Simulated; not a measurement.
Relaxation path of W(O)Cl4 (intended: bonds W1–O2, W1–Cl3, W1–Cl4, W1–Cl5, W1–Cl6) (bond W1-Cl6 stretched by 1.4 A). Level of theory: PBE/def2-TZVP with def2 ECPs, unrestricted.

```xyz
6

W      0.0894    -0.2580    -0.1271
O      1.5042    -0.7019    -0.8980
Cl     0.3963    -0.7406     2.0655
Cl    -1.2783     0.5478    -1.7443
Cl    -1.2409    -2.0908    -0.1608
Cl     0.5293     3.2435     0.8649
```
Charge 0, spin multiplicity 3.

Energy above the end point at the optimiser's evaluations (trial steps that it rejected included):

(evaluation, kcal/mol): (1, 42.13); (2, 34.89); (3, 28.97); (4, 25.12); (5, 20.51); (6, 14.04); (7, 7.01); (8, 6.77); (9, 0.73); (10, 0.01); (11, 0.00); (12, 0.00)

Distances along the way (Å):

```tsv
evaluation	W1–Cl6	W1–Cl5	W1–Cl3
1	3.67	2.26	2.27
3	3.47	2.28	2.31
5	3.05	2.28	2.29
7	2.54	2.30	2.31
9	2.34	2.36	2.35
12	2.35	2.35	2.35
```

Outcome: the intended bonds are there; minimum (C4v). Spin–orbit coupling is left out, which matters for heavy atoms. The multiplicity was held at 3, so the path and the minimum belong to an excited triplet state: W(O)Cl4 is W(VI), d0, with a closed-shell singlet ground state, which was not computed here. <S²> = 2.01.
